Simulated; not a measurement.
Gas-phase electronic energies from the program, PBE0-D4/def2-TZVP geometries. CBS: MP2 limit from def2 TZ/QZ plus the TZ coupled-cluster correction, frozen cores. Functionals use def2-TZVPP. HSE06 is defined as in plane-wave codes. One conformer a species, not always the lowest.

Reaction (isomerisation): `[CH3][Al]([F])[C]#N` → `N=[C]1[AlH][CH]1F`

```tsv
level	ΔE (eV)
LDA (SPW92)	4.64
B2PLYP	5.85
r2SCAN	5.43
r2SCAN0	5.57
HSE06	5.29
BHLYP	5.88
MP2/def2-TZVPP	6.09
MP2/CBS(def2)	6.06
```

**Question.** What does CCSD(T)/CBS give? (An estimate is asked.)

**Answer.** Computed: +5.86 eV. The listed levels differ from it by -1.22, -0.01, -0.43, -0.29, -0.57, 0.02, 0.23, 0.20 eV.

Largest T1 diagnostic among the species: 0.016.

Leaving LDA and LC-ωPBE aside and taking each functional with its dispersion term where it has one, the values, not all of them listed here, spread over 0.82 eV, from PBE-D4 to BHLYP-D4. LDA lies −0.41 eV from PBE without D4. From PBE to PBE0 (25 % exact exchange), in def2-TZVPP and without D4, ΔE moves by +0.25 eV.

CCSD(T)/CBS has its own doubt, a few kJ/mol and more with outer-core shells, so smaller differences from it don't rank the levels.

Wall-clock times of runs on species here (8 atoms): LC-wPBE/def2-TZVPP single point, 3.3 s; PBE0-D4/def2-TZVP vibrational analysis (2 runs), 2.7 to 5.1 min each. They ran on 2 threads of Intel Xeon Platinum 8375C (where recorded). Some hosts were shared with other jobs. The program was a development build.
